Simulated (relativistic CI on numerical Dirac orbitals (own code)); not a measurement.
## Fm2+ (5f12) in a crystal field

Calculated by Dirac-Coulomb-Breit CI, separate exchange-only KLI orbitals for each configuration, model QED (radiative potential, 1s self-energy scaled to tabulated hydrogen-like ionisation energies), valence Slater integrals scaled by 0.75, one configuration in a parametric crystal field (own radial code).

Field parameters in Wybourne normalisation; cubic f-shell fields have B⁴₄ = √(5/14) B⁴₀ and B⁶₄ = −√(7/2) B⁶₀. The field is a parameter set, without covalency.

S is read from ⟨S²⟩ = S(S + 1).

Powder χT (cm³ K mol⁻¹) by Van Vleck's formula, with temperature-independent terms:

```
                                                                                                                Field    2 K    5 K  10 K  20 K  50 K  100 K  200 K  300 K
        C2v, B20 = 990, B22 = 540, B40 = 190, B42 = 400, B44 = 300, B60 = -720, B62 = 330, B64 = -470, B66 = 820 cm⁻¹   1.66   3.56  4.78  5.51  6.08   6.38   6.69   6.84
C2v, B20 = -880, B22 = -350, B40 = -1230, B42 = -860, B44 = -880, B60 = 1090, B62 = -390, B64 = 690, B66 = -1020 cm⁻¹   1.05   2.53     4  4.91  5.45   5.83    6.3   6.58
   C2v, B20 = 740, B22 = 200, B40 = -1350, B42 = 880, B44 = 1120, B60 = 1160, B62 = -120, B64 = -270, B66 = -650 cm⁻¹   0.46   1.15  2.25  3.82  5.43   6.09   6.56   6.76
                                                             D3h, B20 = 1720, B40 = -1100, B60 = -410, B66 = 780 cm⁻¹  0.295  0.738  1.48  2.89  5.18   6.13   6.63   6.81
                                                D4h, B20 = -1830, B40 = 3310, B44 = -340, B60 = -790, B64 = 1020 cm⁻¹   4.19   4.24  4.34  4.53  5.07   5.68   6.25   6.52
                                                                                       Oh, B40 = 1170, B60 = 450 cm⁻¹  0.266  0.665  1.33  2.65  5.31   6.32   6.73   6.88
```

Task: For Oh, B40 = 1170, B60 = 450 cm⁻¹: what effective moment follows at 300 K?

Result: μ_eff = √(8χT) = 7.42 μB. The LS value g√(J(J + 1)) of the free ion's 3H_6 level is 7.56 μB.
